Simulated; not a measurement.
Reactions of GeH$_{3}$I, SMILES `[GeH3][I]`.

Isolated molecules relaxed with PBE0-D4/def2-TZVP; ΔE leaves out vibrations. CBS: MP2 limit from def2 TZ/QZ plus the TZ coupled-cluster correction, frozen cores. This one scheme is used for every species, atoms too. Functionals use def2-TZVPP. No spin–orbit coupling; open shells (•) take unrestricted orbitals. Spin–orbit coupling would lower the free atoms: a little for Cl. def2 core potentials past Kr. For Ge, I outer-core shells are correlated without core-valence functions, so the limit isn't a true one: a few kJ/mol of doubt a bond, and 10 to 20 or more in all where bonds break to atoms. Scalar relativity is left out up to krypton. One conformer a species, not always the lowest.

| reaction | CCSD(T)/CBS(def2) (eV) |
| --- | --- |
| `[GeH3][I]` + `OBCCl` → `O[B]([GeH3])CCl` + HI | ? |
| `[GeH3][I]` + `O[SiH2]O` → `O[SiH2][O][GeH3]` + HI | ? |
| `[GeH3][I]` + `[OH]`• → `[GeH2][I]`• + H₂O | -1.64 |
| `[GeH3][I]` + `O=CO` → `O=C[O][GeH3]` + HI | 0.51 |
| `[GeH3][I]` + `NC(=O)S` → `O=C(S)[NH][GeH3]` + HI | ? |
| `[GeH3][I]` + `NCS` → `SC[NH][GeH3]` + HI | 0.74 |
| `[GeH3][I]` + `C=C[SiH2]S` → `C=C[SiH2][S][GeH3]` + HI | 0.31 |
| `[GeH3][I]` + H• → `[GeH2][I]`• + H₂ | -0.93 |
| `[GeH3][I]` + Cl• → `[GeH2][I]`• + HCl | -0.82 |

Task: Fill in the missing values. (Best estimate.)

Result: Computed: `[GeH3][I]` + `OBCCl` → `O[B]([GeH3])CCl` + HI: +1.08 eV; `[GeH3][I]` + `O[SiH2]O` → `O[SiH2][O][GeH3]` + HI: +0.49 eV; `[GeH3][I]` + `NC(=O)S` → `O=C(S)[NH][GeH3]` + HI: +0.58 eV.

Largest T1 diagnostic: 0.016, for `O=CO`.

Wall times of runs on species here (2 to 13 atoms): PBE0-D4/def2-TZVPP single point (19 runs), 0.05 to 4.7 s each on 2 to 4 threads, plus one NVIDIA H100 GPU for one of the runs; PBE0-D4/def2-TZVP vibrational analysis (17 runs), 0.15 s to 3.6 min each on 2 to 4 threads, plus one NVIDIA H100 GPU for one of the runs. They ran on various AMD EPYC, Arm Neoverse and Intel Xeon processors (where recorded). Some hosts and some GPUs were shared, and the program was a development build.
